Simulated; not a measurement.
```yaml
crystal:
  periodic: [false, false, false]
  atoms:
    - {symbol: F, position_ang: [-0.664690, -0.957780, 1.888582]}
    - {symbol: C, position_ang: [-0.216847, 0.037740, 1.020572]}
    - {symbol: Si, position_ang: [0.657919, -0.679913, -0.475103]}
    - {symbol: Si, position_ang: [-1.619963, 0.603531, -0.200614]}
    - {symbol: I, position_ang: [-0.398453, 2.695530, -0.889345]}
    - {symbol: H, position_ang: [0.289487, 0.826292, 1.573698]}
    - {symbol: H, position_ang: [1.814869, 0.026802, -1.058615]}
    - {symbol: H, position_ang: [0.778906, -2.154667, -0.424281]}
    - {symbol: H, position_ang: [-0.552628, -0.443735, -1.451994]}
basis:
  gaussian: {orbitals: def2-SVPD}
total_charge: 1
magnetization: {spin_polarized: false, initial_magnetization: 1}
hamiltonian: {xc: {name: BHLYP}}
```

```sh
$ dft run in.yaml --threads 4 --pin off --events-out ev --progress --plain --max-ram 10444MiB
```

Output, abridged:

```
Functional definition: BHLYP
1641 factors; integrals over basis functions are off by at most 9.4e-4 eV
mean field evaluation 1: about -27648.1188 eV, gradient 5.3e1 eV
mean field evaluation 2: about -27648.2260 eV, gradient 5.3e1 eV
mean field evaluation 4: about -27654.1483 eV, gradient 1.9e1 eV
mean field evaluation 8: about -27654.9440 eV, gradient 2.3e0 eV
mean field evaluation 16: about -27654.9766 eV, gradient 5.7e-2 eV
mean field -27654.97663628 eV, -1016.3016461668 hartree, gradient 2.8e-5 eV, S^2 0.750000; 4 other end points of the search recorded, 0 dependent functions left out
reference -27654.97684335 eV, -1016.3016537764 hartree; 36, 35 occupied and 122, 123 virtual orbitals, 1641 factors
Total energy: -27654.97684335 eV, -1016.3016537764 hartree
```

Hardware: 4 threads of an Arm Neoverse V2 on a shared host. Wall time 9 s, peak host memory 0.6 GiB.
